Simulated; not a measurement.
Reaction (formal exchange of groups at the Sn–Si bond): `CC[SiH2][SnH3]` + `N[SiH3]` → `N[SiH2][SnH3]` + `CC[SiH3]`

Calculated with an electronic-structure code (gas phase, PBE0-D4/def2-TZVP geometries, no zero-point term in ΔE). CCSD(T)/CBS adds triple-zeta CCSD(T) − MP2 to the extrapolated MP2 energy (def2 sets, frozen cores). This one scheme is used for every species. DFT in def2-TZVPP. B3LYP here is the variant with VWN-RPA as its local correlation; programs differ in this. def2 core potentials past Kr. For Sn outer-core shells are correlated without core-valence functions, which leaves a few kJ/mol of doubt a bond. Each species was taken in one conformer, which may not be the lowest.

`CC[SiH2][SnH3]`:

Z-matrix (Å, degrees):
```
C
C 1 1.525
H 1 1.093 2 111.6
H 1 1.093 2 111.4 3 -119.8
H 1 1.093 2 111.5 3 120.1
Si 2 1.883 1 113.7 3 61.2
H 2 1.096 1 110.4 3 -177.8
H 2 1.095 1 110.6 3 -60.7
Sn 6 2.564 2 111.6 1 -59.6
H 6 1.491 2 110.0 1 60.6
H 6 1.490 2 110.5 1 179.5
H 9 1.711 6 110.9 2 -55.8
H 9 1.709 6 111.6 2 -175.8
H 9 1.710 6 111.8 2 63.8
```

`N[SiH3]`:

Cartesian coordinates in Å:
```
N -0.971 -0.251 0.363
Si 0.624 0.047 -0.207
H -1.742 -0.241 -0.285
H -1.255 0.113 1.259
H 0.854 -0.820 -1.391
H 0.918 1.452 -0.622
H 1.571 -0.299 0.883
```

`N[SiH2][SnH3]`:

Z-matrix (Å, degrees):
```
Si
Sn 1 2.563
N 1 1.724 2 108.1
H 1 1.496 2 108.4 3 -126.1
H 1 1.487 2 110.6 3 117.4
H 2 1.709 1 111.7 3 167.6
H 2 1.712 1 110.3 3 48.2
H 2 1.708 1 111.9 3 -71.3
H 3 1.008 1 119.5 2 167.3
H 3 1.007 1 119.8 2 -50.1
```

`CC[SiH3]`:

Cartesian coordinates in Å:
```
C -0.428 -0.242 1.333
C 0.608 -0.307 0.214
Si 0.005 0.431 -1.403
H -0.047 -0.679 2.259
H -1.339 -0.784 1.065
H -0.716 0.789 1.551
H 0.904 -1.344 0.025
H 1.522 0.219 0.508
H -0.355 1.864 -1.216
H -1.208 -0.289 -1.881
H 1.053 0.341 -2.456
```

```tsv
level	ΔE (kJ/mol)
PBE0-D4	5.5
ωB97X-V	5.1
PBE0	3.9
B3LYP	2.6
HF/def2-TZVPP	3.2
SCS-MP2/def2-TZVPP	7.2
MP2/def2-QZVPP	8.3
HF/CBS(def2)	3.2
```

Problem. What does CCSD(T)/CBS give? (Best estimate.)

Solution. The calculation gave: +7.3 kJ/mol. The listed levels differ from it by -1.8, -2.2, -3.4, -4.7, -4.1, -0.1, 1.0, -4.1 kJ/mol.

Largest T1 diagnostic among the species: 0.012.

In def2-TZVPP, CCSD(T) changes the Hartree–Fock value by +3.8 kJ/mol (the triples alone add +0.7 kJ/mol) and MP2 changes it by +5.0 kJ/mol.

CCSD(T)/CBS has its own doubt, a few kJ/mol and more with outer-core shells, so smaller differences from it don't rank the levels.

Wall-clock times of runs on species here (7 to 14 atoms): PBE0-D4/def2-TZVPP single point (4 runs), 0.6 to 4.3 s each on 2 to 4 threads, plus one NVIDIA H100 GPU for one of the runs; PBE0-D4/def2-TZVP relaxation (4 runs), 4 to 74 s each on 2 to 4 threads, plus one NVIDIA H100 GPU for one of the runs; CCSD(T)/def2-TZVPP single point (4 runs), 3.6 s to 3.2 min each on 2 to 4 threads, plus one NVIDIA H100 GPU for one of the runs; PBE0-D4/def2-TZVP vibrational analysis (3 runs), 15 s to 3.2 min each on 2 to 4 threads. They ran on various AMD EPYC and Arm Neoverse processors (where recorded). Some hosts and some GPUs were shared, and the program was a development build.
